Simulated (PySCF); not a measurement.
Several orderings of computed values.

Each SMILES stands for a single optimised conformer of the isolated species, non-relativistic unless stated. Electronic properties by PySCF.

Dipoles, sizes and rotational constants follow the conformer. The torsions of the flexible species, by atom-mapped SMILES:
- `[CH3:1][n:2]1[cH:3][c:4]([C:5]([F:6])([F:7])[F:8])[n:9][n:10]1`: C3–C4–C5–F6 165°
- `[CH3:1][n:2]1[n:3][n:4][cH:5][c:6]1[C:7]([F:8])([F:9])[F:10]`: C5–C6–C7–F8 0°
- `[CH3:1][CH2:2][CH2:3][C:4]([NH2:5])=[O:6]`: C1–C2–C3–C4 180°, C2–C3–C4–N5 180°, H–N5–C4–C3 0°, H–N5–C4–C3 180°
- `[CH3:1]/[C:2](=[CH:3]\[Cl:4])[SiH2:5][C:6]#[N:7]`: C1–C2–Si5–C6 61°
- `[CH3:1][CH2:2][C:3](=[O:4])[NH:5][CH3:6]`: C1–C2–C3–O4 0°, C2–C3–N5–C6 180°
- `[CH2:1]=[C:2]([C:3]#[N:4])[CH2:5][SiH2:6][Cl:7]`: C1–C2–C5–Si6 -100°, C2–C5–Si6–Cl7 59°
- `[F:1][C:2]([F:3])([F:4])[c:5]1[cH:6][cH:7][cH:8][p:9][cH:10]1`: F1–C2–C5–C6 150°

Question: Rank by lowest triplet excitation (Tamm–Dancoff), highest first (TDA B3LYP/def2-SVPD at GFN2-xTB geometries).
A. `CCCC(N)=O`
B. `Cn1cc(C(F)(F)F)nn1`
C. `C=C(C#N)C[SiH2]Cl`
D. `C(=C(\[SiH2]C#N)C)/Cl`
E. `CCC(=O)NC`
F. `Cn1nncc1C(F)(F)F`

Answer: E (5.36 eV), A (5.22 eV), B (4.78 eV), F (4.57 eV), D (4.10 eV), C (3.62 eV).

Question: Give the two extremes of that set in kJ/mol.

Answer: `C=C(C#N)C[SiH2]Cl`: 349 kJ/mol; `CCC(=O)NC`: 517 kJ/mol.

Question: Rank by lowest singlet excitation, highest first (TDDFT B3LYP/def2-SVPD at GFN2-xTB geometries).
A. `CCCC(N)=O`
B. `CCC(=O)NC`
C. `Cn1nncc1C(F)(F)F`
D. `CN1C=C(C(F)(F)F)N=N1`

Answer: B (5.83 eV), A (5.70 eV), D (5.59 eV), C (5.26 eV).

Question: Give the two extremes of that set as wavelengths.

Answer: `Cn1nncc1C(F)(F)F`: 236 nm; `CCC(=O)NC`: 213 nm.

Question: Rank by smallest rotational constant, lowest first (GFN2-xTB).
A. `Cn1cc(C(F)(F)F)nn1`
B. `Cn1nncc1C(F)(F)F`
C. `CCCC(N)=O`
D. `CCC(=O)NC`
E. `FC(F)(F)c1cccpc1`
F. `C=C(C#N)C[SiH2]Cl`

Answer: E (0.641 GHz), A (0.745 GHz), B (0.904 GHz), F (0.965 GHz), C (1.582 GHz), D (1.758 GHz).

Question: Give the two extremes of that set in cm⁻¹.

Answer: `FC(F)(F)c1cccpc1`: 0.0214 cm⁻¹; `CCC(=O)NC`: 0.0586 cm⁻¹.

Question: Rank by HOMO–LUMO gap, lowest first (B3LYP/def2-SVPD at GFN2-xTB geometries).
A. `Cn1cc(C(F)(F)F)nn1`
B. `C/C(=C\Cl)[SiH2]C#N`
C. `CN1N=NC=C1C(F)(F)F`
D. `CNC(=O)CC`

Answer: B (6.37 eV), C (6.56 eV), A (6.89 eV), D (7.26 eV).

Question: By how much do the two ends of that ranking differ?

Answer: By 0.89 eV, between `CCC(=O)NC` and `C/C(=C\Cl)[SiH2]C#N`.

Question: Rank by HOMO energy, lowest first (B3LYP/def2-SVPD at GFN2-xTB geometries).
A. `C/C(=C\Cl)[SiH2]C#N`
B. `C=C(C#N)C[SiH2]Cl`
C. `CCC(=O)NC`
D. `Cn1nncc1C(F)(F)F`

Answer: D (-7.85 eV), B (-7.74 eV), A (-7.62 eV), C (-7.10 eV).

Question: Rank by electronic spatial extent ⟨r²⟩ about the centre of nuclear charge, highest first (B3LYP/def2-SVPD at GFN2-xTB geometries).
A. `CN1C=C(C(F)(F)F)N=N1`
B. `C=C(C#N)C[SiH2]Cl`
C. `CCCC(N)=O`
D. `C/C(=C\Cl)[SiH2]C#N`

Answer: D (1504 bohr²), A (1475 bohr²), B (1242 bohr²), C (771 bohr²).

Cost: 7 timed runs behind this (inputs of 13 to 15 atoms) took 25 s to 2.6 min of wall time each (median 35 s), on one thread of various Arm Neoverse and Intel Xeon processors (where recorded). Some hosts were shared with other jobs.
